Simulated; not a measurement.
All-electron atom: Es15+ in [Hg] 5f4.

Calculated with a radial shooting solver on a logarithmic mesh with Libxc functionals: Dirac Kohn-Sham, BLYP, spin-unpolarised, spherical densities, finite nucleus; open shells fill j = l - 1/2 first; Fermi nuclear charge, rms radius 5.85 fm (estimated from 0.836 A^(1/3) + 0.57 fm).

Energy parts (hartree):
total: -33905.7990
kinetic: 43351.5496
electron-nucleus: -88321.1730
Hartree: 11603.9587
exchange-correlation: -540.1344

Orbitals (lengths in bohr, moments of r in powers of bohr; <r^-3> diverges for s and p1/2):
orbital  occ.  eigenvalue (hartree)  <r^-3>  small-component weight
1s1/2       2             -5104.040       -                1.51e-01
2s1/2       2             -989.4712       -                3.62e-02
2p1/2       2             -958.3887       -                3.65e-02
2p3/2       4             -754.4222   46290                2.98e-02
3s1/2       2             -263.3793       -                1.26e-02
3p1/2       2             -248.8446       -                1.26e-02
3p3/2       4             -200.9456   11870                1.06e-02
3d3/2       4             -177.9701    2128                1.05e-02
3d5/2       6             -168.6948    1563                1.00e-02
4s1/2       2             -77.56005       -                4.70e-03
4p1/2       2             -70.79470       -                4.61e-03
4p3/2       4             -57.82385    3269                3.85e-03
4d3/2       4             -47.10500   559.5                3.64e-03
4d5/2       6             -44.78624   398.8                3.46e-03
4f5/2       6             -30.67548   103.1                3.12e-03
4f7/2       8             -30.03368   95.52                3.05e-03
5s1/2       2             -25.60924       -                1.65e-03
5p1/2       2             -22.80140       -                1.56e-03
5p3/2       4             -19.36536   869.7                1.29e-03
5d3/2       4             -15.17435   132.1                1.10e-03
5d5/2       6             -14.63469   93.52                1.04e-03
6s1/2       2             -11.08043       -                5.77e-04
5f5/2       4              -9.77220   17.89                7.43e-04
5f7/2       0              -9.66343   16.55                7.26e-04

The highest occupied level is 5f5/2 at -265.92 eV. Summed over all electrons, <r^2> = 19.52 bohr^2, which gives a Langevin (diamagnetic) susceptibility term of -15.5 x 10^-6 cm^3/mol. The electron density at the nucleus is 1.121e+07 e/bohr^3. The density falls to 0.001 e/bohr^3 at r = 2.17 bohr. For comparison, the ionisation energy in NIST's Atomic Spectra Database is 294 eV (theoretical). In exact Kohn-Sham theory the highest level is minus the ionisation energy, but local and semilocal functionals leave it too shallow, through self-interaction and a potential that decays too fast; potentials with the right tail come closer.

Beside tabulated values, note that spin-unpolarised runs miss the spin-polarisation part of the exchange energy of open shells.

Timing: the run behind this needed 0.16 s on one thread (processor not recorded).
